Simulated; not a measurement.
`C[CH2][GaH][CH3]` + NH₃ → `C[CH2][GaH][NH2]` + CH₄ at 298.15 K and 1 bar (ligand exchange at a Ga–C bond).

Program: an electronic-structure code. Geometries: PBE0-D4/def2-TZVP. ΔE: electronic, gas phase. CBS: MP2 limit from def2 TZ/QZ plus the TZ coupled-cluster correction, frozen cores. This one scheme is used for every species. For Ga outer-core shells are correlated without core-valence functions, which leaves a few kJ/mol of doubt a bond. Scalar relativity is left out up to krypton. One conformer a species, not always the lowest.

```
           species  CCSD(T)/CBS energy (Eh)  H − E (kJ/mol)  S (J/(mol·K))
`C[CH2][GaH][CH3]`              -2043.51205           302.2          366.8
               NH₃                -56.50880           100.5          192.4
`C[CH2][GaH][NH2]`              -2059.58601           276.1          346.9
               CH₄                -40.46206           127.4          186.2
```

H − E and S are ideal-gas, rigid-rotor, harmonic terms from PBE0-D4/def2-TZVP, for one conformer and one mirror image of each species. 1 Eh = 2625.50 kJ/mol, R = 8.31446 J/(mol·K).

**Question.** By hand: ΔE, ΔH, ΔS and ΔG.

**Answer.** ΔE = (-2059.58601) + (-40.46206) − (-2043.51205) − (-56.50880) = -0.02722 Eh = -71.5 kJ/mol. Δ(H − E) = 276.1 + 127.4 − 302.2 − 100.5 = 0.8, so ΔH = -70.7 kJ/mol. ΔS = 346.9 + 186.2 − 366.8 − 192.4 = -26.1 J/(mol·K). ΔG = -70.7 − 298.15 × (-26.1)/1000 = -62.9 kJ/mol.

**Question.** By hand: the equilibrium constant, and the temperature at which ΔG would vanish if ΔH and ΔS stayed fixed.

**Answer.** log₁₀ K = −ΔG/(RT ln 10) = 11.0. ΔG = 0 at ΔH/ΔS = 2709 K, far beyond where these terms or the molecules hold.

ΔH outweighs TΔS. A doubt of 5 kJ/mol in ΔE shifts log₁₀ K by 0.9 here. Other conformers and mirror images would add mixing entropy, several J/(mol·K) or more a flexible species. Modes under 60 cm⁻¹, often nearly free rotors, make the harmonic entropy too high. These are equilibria of isolated gas molecules and say nothing of rates. Largest T1 diagnostic: 0.012 (customary marks: 0.02 for closed shells, 0.045 for open ones).

Wall-clock times of runs on species here (4 to 13 atoms): PBE0-D4/def2-TZVP relaxation (4 runs), 0.85 to 42 s each; PBE0-D4/def2-TZVP vibrational analysis (4 runs), 1.7 s to 2.8 min each. They ran on 2 to 4 threads of AMD EPYC 7R13 or Arm Neoverse V1 (where recorded). Some hosts were shared, and the program was a development build.
